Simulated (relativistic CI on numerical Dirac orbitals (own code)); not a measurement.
**Ra⁵⁴⁺: computed level list**

Calculated at this level of theory: Dirac-Coulomb-Breit CI, KLI orbitals optimised for each configuration, QED by a radiative potential, unscaled Slater integrals (own radial code, finite nucleus).

CI space (outside the closed core [Ar] 3d10): 4s2 4p4, 4s 4p5, 4s2 4p3 4d, 4p6, 4s2 4p3 4f, 4s 4p4 4d, 4s 4p4 4f, 4s2 4p2 4d 4f, 4p5 4d, 4s 4p3 4d2, 4p5 4f, 4s 4p3 4f2, 4p4 4d 4f, 4s2 4p3 5s, 4s2 4p2 4f 5s, 4s2 4p3 5p, 4p5 5s, 4s 4p3 4d 5s, 4s2 4p3 5d, 4s 4p4 5s, 4s2 4p3 5f, 4s 4p4 5p, 4s2 4p3 5g, 4p4 4f 5s, 4s 4p4 5d, 4s 4p4 5f, 4s2 4p3 6s, 4s2 4p2 4d2, 4s2 4p 4d3, 4s2 4p 4d2 4f, 4s 4p2 4d3, 4s 4p2 4d2 4f, 4s2 4p 4d2 5s, 4s2 4p2 4f2, 4s2 4p 4d 4f2, 4s2 4p 4f3, 4s 4p2 4d 4f2, 4s 4p2 4f3, 4s2 4p 4f2 5s, 4s2 4p2 5s2, 4s2 4p 4d 5s2, 4s2 4p 4f 5s2, 4s 4p2 4d 5s2, 4s 4p2 4f 5s2. Double excitations out of closed p, d and f shells are left out; levels of such configurations are missing from the list, as are those of other unlisted configurations, and high levels can miss mixing partners. These lack a partner that the ground configuration has and come out too high: 4s2 4p3 5p, 4s2 4p3 5d, 4s 4p4 5s, 4s2 4p3 5f, 4s 4p4 5p.

The lowest level is 4s2 4p4 3P_2, with 68 % of that term; Hund's rules for 4s2 4p4 give 3P with J = 2, in agreement.

```csv
No.,Configuration,Term,J,E (eV),%,Next component (%),Landé g,jj configuration (%)
1,4s2 4p4,3P,2,0.000,68,32 1D,1.334,4p3/2^2 (99)
2,4s2 4p4,1S,0,11.656,64,35 3P,,4p3/2^2 (99)
3,4s2 4p3 4d,3D°,2,203.899,32,30 3F°,1.046,4p3/2 4d3/2 (99)
4,4s2 4p3 4d,3P°,0,207.826,62,26 5D°,,4p3/2 4d3/2 (99)
5,4s2 4p3 4d,3D°,1,208.737,33,28 3P°,1.109,4p3/2 4d3/2 (98)
6,4s2 4p3 4d,3F°,3,209.229,28,21 3G°,1.090,4p3/2 4d3/2 (98)
7,4s2 4p4,3P,1,237.508,99,,1.494,4p1/2 4p3/2^3 (99)
8,4s2 4p4,1D,2,243.186,68,31 3P,1.150,4p1/2 4p3/2^3 (99)
9,4s2 4p3 4d,3F°,4,255.789,50,25 5D°,1.253,4p3/2 4d5/2 (99)
10,4s2 4p3 4d,3D°,2,260.842,34,29 3P°,1.239,4p3/2 4d5/2 (97)
11,4s2 4p3 4d,3D°,3,274.845,42,20 1F°,1.205,4p3/2 4d5/2 (96)
12,4s2 4p3 4d,3D°,1,279.897,35,29 3P°,1.054,4p3/2 4d5/2 (98)
13,4s 4p5,3P°,2,379.065,91,3 4s2 4p3 4d 3P°,1.480,4s 4p3/2^3 (91)
14,4s 4p5,1P°,1,395.559,51,34 3P°,1.176,4s 4p3/2^3 (85)
15,4s2 4p2 4d2,3F,2,414.446,40,23 5G,0.764,4p1/2^2 4d3/2^2 (99)
16,4s2 4p2 4d2,3P,0,427.039,58,27 5D,,4p1/2^2 4d3/2^2 (98)
17,4s2 4p3 4d,3F°,2,435.387,44,29 5D°,1.032,4p1/2 4p3/2^2 4d3/2 (98)
18,4s2 4p3 4d,3D°,1,435.562,44,42 5D°,1.002,4p1/2 4p3/2^2 4d3/2 (97)
19,4s2 4p3 4d,5D°,0,436.313,53,25 1S°,,4p1/2 4p3/2^2 4d3/2 (98)
20,4s2 4p3 4d,3G°,3,440.502,33,29 3F°,1.075,4p1/2 4p3/2^2 4d3/2 (97)
21,4s2 4p3 4d,3G°,4,445.525,50,37 1G°,1.048,4p1/2 4p3/2^2 4d3/2 (99)
22,4s2 4p3 4d,3F°,2,452.960,67,22 1D°,0.806,4p1/2 4p3/2^2 4d3/2 (97)
23,4s2 4p3 4d,3D°,3,464.689,41,23 1F°,1.183,4p1/2 4p3/2^2 4d3/2 (96)
24,4s2 4p3 4d,3P°,2,466.597,32,30 3D°,1.260,4p1/2 4p3/2^2 4d3/2 (93)
25,4s2 4p3 4d,3S°,1,468.602,37,34 3P°,1.528,4p1/2 4p3/2^2 4d3/2 (90)
26,4s2 4p2 4d2,3F,3,470.286,30,21 5G,1.075,4p1/2^2 4d3/2 4d5/2 (93)
27,4s2 4p2 4d2,1G,4,473.890,21,19 3F,1.044,4p1/2^2 4d3/2 4d5/2 (81)
28,4s2 4p2 4d2,3P,2,475.690,21,18 3F,1.150,4p1/2^2 4d3/2 4d5/2 (93)
29,4s2 4p3 4d,3D°,1,477.771,44,35 1P°,0.861,4p1/2 4p3/2^2 4d3/2 (93)
30,4s2 4p2 4d2,3P,1,478.955,36,33 5D,1.516,4p1/2^2 4d3/2 4d5/2 (97)
```

Energies count from the lowest computed level; ° marks odd parity. Filled j subshells are mostly left out of the jj labels.

The mean weight of the leading LS term, summed over parents, in these 30 levels is 47 %, and that of the leading jj configuration (from the same eigenvectors) 96 %, so jj coupling describes them better and the LS labels are nominal.

At this charge energies of transitions that change n are usually good to better than 1 %, and those within a shell (Δn = 0) to a few per cent.

LS names give the leading component of a level, which can be under half, so a name can repeat, a term be missing and a line seem to break the LS rules.

The run behind this took 19 s (wall time) on one thread of Intel Xeon 6975P-C (Granite Rapids). The host was shared with other jobs.
